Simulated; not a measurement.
Bk77+, configuration [Ar] 3d2.

Calculated with a radial shooting solver on a logarithmic mesh with Libxc functionals: scalar-relativistic Kohn-Sham, SCAN, spin-polarised, spherical densities, finite nucleus; open shells are filled with parallel spins first (spin-orbit coupling, left out, can overturn this in heavy ions); meta-GGA in the generalised Kohn-Sham scheme; Fermi nuclear charge, rms radius 5.82 fm (estimated from 0.836 A^(1/3) + 0.57 fm).

Energy parts (hartree):
part                       energy
total                 -24865.8733
kinetic                31163.4318
electron-nucleus      -58168.3609
Hartree                 2411.3985
exchange-correlation    -272.3426

Orbitals (lengths in bohr, moments of r in powers of bohr; <r^-3> diverges for s and p1/2):
[
 {"orbital": "1s up", "occ.": "1", "eigenvalue (hartree)": "-5102.049", "<r^4>": "1.470e-07", "<1/r>": "135.3", "<r^-3>": "-"},
 {"orbital": "1s down", "occ.": "1", "eigenvalue (hartree)": "-5102.029", "<r^4>": "1.470e-07", "<1/r>": "135.3", "<r^-3>": "-"},
 {"orbital": "2s up", "occ.": "1", "eigenvalue (hartree)": "-1166.907", "<r^4>": "0.00001898", "<1/r>": "32.15", "<r^-3>": "-"},
 {"orbital": "2s down", "occ.": "1", "eigenvalue (hartree)": "-1166.175", "<r^4>": "0.00001894", "<1/r>": "32.17", "<r^-3>": "-"},
 {"orbital": "2p up", "occ.": "3", "eigenvalue (hartree)": "-995.1182", "<r^4>": "0.00001804", "<1/r>": "26.03", "<r^-3>": "60560"},
 {"orbital": "2p down", "occ.": "3", "eigenvalue (hartree)": "-994.4776", "<r^4>": "0.00001798", "<1/r>": "26.04", "<r^-3>": "60650"},
 {"orbital": "3s up", "occ.": "1", "eigenvalue (hartree)": "-451.4840", "<r^4>": "0.0005571", "<1/r>": "12.42", "<r^-3>": "-"},
 {"orbital": "3s down", "occ.": "1", "eigenvalue (hartree)": "-450.5656", "<r^4>": "0.0005593", "<1/r>": "12.39", "<r^-3>": "-"},
 {"orbital": "3p up", "occ.": "3", "eigenvalue (hartree)": "-402.5328", "<r^4>": "0.0006459", "<1/r>": "10.72", "<r^-3>": "17050"},
 {"orbital": "3p down", "occ.": "3", "eigenvalue (hartree)": "-401.6530", "<r^4>": "0.0006489", "<1/r>": "10.70", "<r^-3>": "16970"},
 {"orbital": "3d up", "occ.": "2", "eigenvalue (hartree)": "-369.3256", "<r^4>": "0.0004530", "<1/r>": "9.880", "<r^-3>": "1846"}
]

The highest occupied level is 3d up at -10049.9 eV. The spin density at the nucleus is -211.5 e/bohr^3 (1s -52.3, 2s -877.3, 3s 718.2). Summed over all electrons, <r^2> = 0.2205 bohr^2, which gives a Langevin (diamagnetic) susceptibility term of -0.175 x 10^-6 cm^3/mol.

Empty levels of this run are not shown, since the potential may be unsettled where no density lies.

Timing: the calculation behind this took 0.13 s of wall time on one thread (processor not recorded).
